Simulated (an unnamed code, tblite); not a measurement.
Cost and result up the ladder for cis-[Mn(NCS)2(H2O)4]+ (C₂H₈MnN₂O₄S₂⁺) (19 atoms). The state is a triplet with charge 1. Geometry: PBE-D4/def2-SVP.

Cartesian coordinates in Å:
```
Mn -0.0002 -0.1954 -0.2723
N -0.5183 1.5600 -0.0430
C -0.4615 2.6069 0.5837
S -0.4420 3.9954 1.3468
O 0.4924 -2.1607 -0.7884
H 0.8369 -2.5987 0.0192
H 1.2167 -2.2246 -1.4459
N 0.5538 -0.5548 1.4527
C 0.4927 -0.2929 2.6447
S 0.4705 -0.0095 4.2032
O -0.5301 -0.0456 -2.2899
H -0.8600 0.8654 -2.4435
H -1.2689 -0.6354 -2.5484
O 1.8898 0.3075 -0.7488
H 2.3943 0.2708 0.0943
H 1.9784 1.2327 -1.0629
O -1.8906 -0.7815 0.0923
H -2.3831 0.0338 0.3355
H -1.9706 -1.3733 0.8708
```

The unnamed code on 2 threads of AMD EPYC 7R13 on a shared host and a share (18 GiB) of an NVIDIA H100 80GB HBM3; xTB runs through tblite. Times are rough, summed over both states, and most runs start from the orbitals of an earlier one. No level here is sound enough to serve as a yardstick. The other state is a quartet.

The xTB rows come from tblite. Single mean-field runs in def2-TZVP are fitted with def2-universal-jkfit. At PBE0-D4/def2-TZVP a quintet of charge 1 lies 1.25 eV below the triplet, each at its own geometry. That quintet is doubtful there (⟨S²⟩ 6.31, where a pure state has 6.00).

Run but left out: PBE0-D4/def2-TZVP (charge +2 quartet: ⟨S²⟩ 4.69, where a pure state has 3.75).

Raw xTB energies of ions are shifted by several eV, and xTB has no spin-polarisation term.

| level | functions | wall time | vertical IE (eV) | remarks |
| --- | --- | --- | --- | --- |
| GFN2-xTB | 67 | – | 15.57 | – |
| GFN1-xTB | 75 | – | 17.45 | – |
| PBE-D4/def2-TZVP (with forces) | 415 | 14 s | 10.55 | – |
| r2SCAN-D4/def2-TZVP | 415 | 15 s | 10.74 | spin-contaminated (⟨S²⟩ 2.16) (+1 triplet) |
